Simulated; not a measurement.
Series GeMeX3: PBE0-D4/def2-SVP single points on relaxed structures, gas phase. Core potentials for I, no spin–orbit coupling. Binding counts from free atoms in the multiplicity of their measured ground term, without zero-point energy. The structures are stationary points that may keep the symmetry of their start.

```json
{"species": "GeMeI3 (CH3GeI3)", "atoms": "8", "state": "singlet", "geometry": "PBE-D4/def2-SVP", "HOMO (eV)": "-7.49", "LUMO (eV)": "-2.66", "gap (eV)": "4.84", "binding per atom (eV)": "3.05", "point group (within 0.1 Å)": "C3v"}
{"species": "GeMeF3 (CH3F3Ge)", "atoms": "8", "state": "singlet", "geometry": "PBE0-D4/def2-SVP", "HOMO (eV)": "-10.46", "LUMO (eV)": "0.01", "gap (eV)": "10.47", "binding per atom (eV)": "3.91", "point group (within 0.1 Å)": "C3v"}
{"species": "GeMe(OMe)3 (C4H12GeO3)", "atoms": "20", "state": "singlet", "geometry": "PBE-D4/def2-SVP", "HOMO (eV)": "-7.58", "LUMO (eV)": "0.91", "gap (eV)": "8.49", "binding per atom (eV)": "3.97", "point group (within 0.1 Å)": "–"}
{"species": "GeMe(NHMe)3 (C4H15GeN3)", "atoms": "23", "state": "singlet", "geometry": "PBE-D4/def2-SVP", "HOMO (eV)": "-5.91", "LUMO (eV)": "1.30", "gap (eV)": "7.21", "binding per atom (eV)": "3.82", "point group (within 0.1 Å)": "–"}
{"species": "GeMe(OiPr)3 (C10H24GeO3)", "atoms": "38", "state": "singlet", "geometry": "r2SCAN-D4/def2-SVP", "HOMO (eV)": "-7.53", "LUMO (eV)": "1.03", "gap (eV)": "8.56", "binding per atom (eV)": "4.17", "point group (within 0.1 Å)": "–"}
```

The gap (eV) runs from 4.84 (GeMeI3) to 10.47 (GeMeF3).

Run times: 16 of the runs behind this (inputs of 8 to 38 atoms) took 1.2 to 89 s of wall time each (median 16 s), on 2 to 4 threads of various AMD EPYC, Arm Neoverse and Intel Xeon processors, plus one NVIDIA H100 GPU for 6 of the runs. The hosts and some GPUs were shared with other jobs. The program was a development build.
